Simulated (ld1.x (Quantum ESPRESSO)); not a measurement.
vanadium: excitation energies, all-electron against ultrasoft

vanadium, ultrasoft, made with ld1.x (Quantum ESPRESSO) 7.5 (PBE, scalar-relativistic). Core [Ne], reference 3s2 3p6 3d3 4s2 4p0. Waves: 3s (bound): rcut 1.55, rcutus 1.70 bohr; 4s (bound): rcut 1.55, rcutus 1.70 bohr; 3p (bound): rcut 1.50, rcutus 1.80 bohr; 4p (bound, empty): rcut 1.50, rcutus 1.80 bohr; 3d (bound): rcut 2.00, rcutus 2.20 bohr; 3d channel at 1.65 Ry: rcut 2.00, rcutus 2.20 bohr. Local part: all-electron potential smoothed inside 1.55 bohr (lloc = -1). Core correction: a·sin(br)/r model core, default radius (core density twice the valence density). Augmentation charge: PSQ, radius 1.65 bohr.

Energies are relative to the spin-unpolarised reference configuration 3s2 3p6 3d3 4s2 4p0; without spin polarisation the order of configurations can differ from experiment. Not all tests gave a result: 1 of 7 tests not solved or not reliable. Left out of the table: 3s2 3p6 3d1 4s0 4p0 (solver errors, printed error -1056 eV). The frozen-core shift is the all-electron ΔE with the core orbitals held at their reference shape minus the fully relaxed ΔE.

Its overlap operator is not positive definite in a basis up to 400 Ry (lowest eigenvalue p -0.03), so the file is unfit for use: the generalised eigenproblem breaks down once the basis is large enough, and its test numbers describe a broken file.

| valence configuration | charge | ΔE all-electron (eV) | error AE − PS (meV) | frozen-core shift (meV) |
| --- | --- | --- | --- | --- |
| 3s2 3p6 3d3 4s1 4p0 | +1 | 7.735 | -2.5 | +0.6 |
| 3s2 3p6 3d3 4s0 4p0 | +2 | 22.031 | -30 | +1.5 |
| 3s2 3p6 3d2 4s0 4p0 | +3 | 50.928 | -184 | -1.2 |
| 3s2 3p6 3d4 4s1 4p0 | 0 | 0.586 | +17 | +2.3 |
| 3s2 3p6 3d3 4s0 4p1 | +1 | 11.840 | -103 | +0.8 |
| 3s2 3p6 3d3.5 4s1.5 4p0 | 0 | 0.055 | +5.8 | +1.3 |

A variational frozen-core shift is positive and of second order in the change. This column holds negative values, so the frozen-core run of ld1.x carries numerical noise or an error of first order here, and the column gives no more than the rough size of the effect.

The ghost test of this file was not conclusive.

Run time: the run behind this needed 2.9 s of wall time on one thread (processor not recorded).
